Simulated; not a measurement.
Values are calculated unless marked as measured or tabulated.
Np0.5+, configuration [Rn] 5f1.5 6d1 7s2 7p2 (fractional occupations, a model configuration). Level of theory: scalar-relativistic Kohn-Sham, PBE, spin-unpolarised, spherical densities, point nucleus (a radial shooting solver on a logarithmic mesh with Libxc functionals).

Unscreened Slater integrals over Kohn-Sham orbitals (cm^-1).

\begin{tabular}{lr}
integral & value \\ \hline
F0(7p,7p) & 45824 \\
F2(7p,7p) & 25283 \\
F0(7p,7s) & 51117 \\
G1(7p,7s) & 29155 \\
F0(7p,6d) & 54718 \\
F2(7p,6d) & 20850 \\
G1(7p,6d) & 10851 \\
G3(7p,6d) & 8549.5 \\
F0(7p,5f) & 58782 \\
F2(7p,5f) & 10728 \\
G2(7p,5f) & 2597.6 \\
G4(7p,5f) & 2382.3 \\
F0(7s,7s) & 60136 \\
F0(7s,6d) & 67604 \\
G2(7s,6d) & 22694 \\
F0(7s,5f) & 75480 \\
G3(7s,5f) & 4657.7 \\
F0(6d,6d) & 82695 \\
F2(6d,6d) & 44120 \\
F4(6d,6d) & 29633 \\
F0(6d,5f) & 100910 \\
F2(6d,5f) & 35453 \\
F4(6d,5f) & 19283 \\
G1(6d,5f) & 18858 \\
G3(6d,5f) & 14938 \\
G5(6d,5f) & 11517 \\
F0(5f,5f) & 162360 \\
F2(5f,5f) & 81916 \\
F4(5f,5f) & 53764 \\
F6(5f,5f) & 39552 \\
\end{tabular}

Derived for the open shells (J is the average intra-shell exchange parameter used in DFT+U). 5f: F4/F2 = 0.656, F6/F2 = 0.483, J = (286 F2 + 195 F4 + 250 F6)/6435 = 6806 cm^-1. 6d: Racah B = F2/49 - 5 F4/441 = 564.4 cm^-1, C = 35 F4/441 = 2352 cm^-1, C/B = 4.17, F4/F2 = 0.672, J = (F2 + F4)/14 = 5268 cm^-1. 7p: J = F2/5 = 5057 cm^-1.

The run behind this took 0.26 s of wall time on one thread (processor not recorded).
